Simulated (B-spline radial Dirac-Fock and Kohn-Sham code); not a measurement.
**How the binding energies of Pa³⁵⁺ add up**

System: Pa³⁵⁺, [Kr] 4d10 4f10; nuclear rms radius 5.6995 fm (A = 231).

The run's input, task.json:

```json
{"items": [{
  "Z": 91,
  "q": 35,
  "cfg": [[1, 0, 2], [2, 0, 2], [2, 1, 6], [3, 0, 2], [3, 1, 6], [3, 2, 10], [4, 0, 2], [4, 1, 6], [4, 2, 10], [4, 3, 10]],
  "A": 231,
  "rrms": 5.6995,
  "do": ["binding"]
}]}
```

Launch: `python xray_run.py task.json out`

The computed values come from a radial B-spline solver: Dirac-Fock energy differences between relaxed states, corrected for Breit and QED terms. Correlation and solid-state effects are left out. Energies are counted from the vacuum level.

All terms are in eV, carry their sign (relaxation lowers the binding energy) and add up to the binding energy; ⟨r⟩ is the mean radius of the orbital in the initial state.

```tsv
subshell	−ε (Koopmans)	relaxation	Gaunt	retardation	self-energy	vacuum polarisation	binding energy	⟨r⟩ (bohr)
1s	114630.2	-82.75	-510.68	49.11	-326.63	80.31	113839.5	0.014
2s	22483.5	-42.22	-62.28	4.84	-53.06	12.54	22343.3	0.057
2p1/2	21691.0	-47.76	-104.97	10.19	-4.41	1.41	21545.4	0.047
2p3/2	18058.7	-42.10	-67.22	15.85	-4.90	-0.36	17960.0	0.057
3s	6611.8	-17.49	-12.86	1.03	-12.58	2.95	6572.8	0.149
3p1/2	6253.8	-18.87	-21.38	1.75	-1.41	0.37	6214.3	0.140
3p3/2	5405.7	-16.17	-13.42	3.29	-1.35	-0.10	5378.0	0.158
3d3/2	4842.2	-19.31	-9.92	1.00	0.73	-0.12	4814.6	0.137
3d5/2	4670.3	-18.39	-7.14	1.09	0.29	-0.11	4646.0	0.142
4s	2523.6	-3.64	-3.57	0.33	-3.55	0.83	2514.0	0.319
4p1/2	2361.1	-3.80	-5.73	0.50	-0.38	0.11	2351.8	0.316
4p3/2	2124.8	-2.94	-3.49	0.92	-0.38	-0.03	2118.9	0.347
4d3/2	1864.3	-3.25	-2.29	0.25	0.18	-0.03	1859.2	0.341
4d5/2	1819.0	-2.97	-1.58	0.28	0.07	-0.03	1814.7	0.350
4f	1484.6	-3.56	-0.38	0.04	0.13	-0.02	1480.8	0.333
```

For the deepest level, K (1s), the Breit terms make up -0.405 % of the binding energy, QED -0.216 % and orbital relaxation -0.073 %.

Spin-orbit splittings: 2p 3585.4 eV, 3p 836.3 eV, 3d 168.6 eV, 4p 232.8 eV, 4d 44.43 eV.

Going to the tabulated ground configuration of the next ion removes an electron from N6,7 (4f), computed at 1480.8 eV. NIST lists 1450 ± 70 eV as the ionisation energy of this species (theoretical), -30.81 eV from the computed value, within the stated uncertainty.
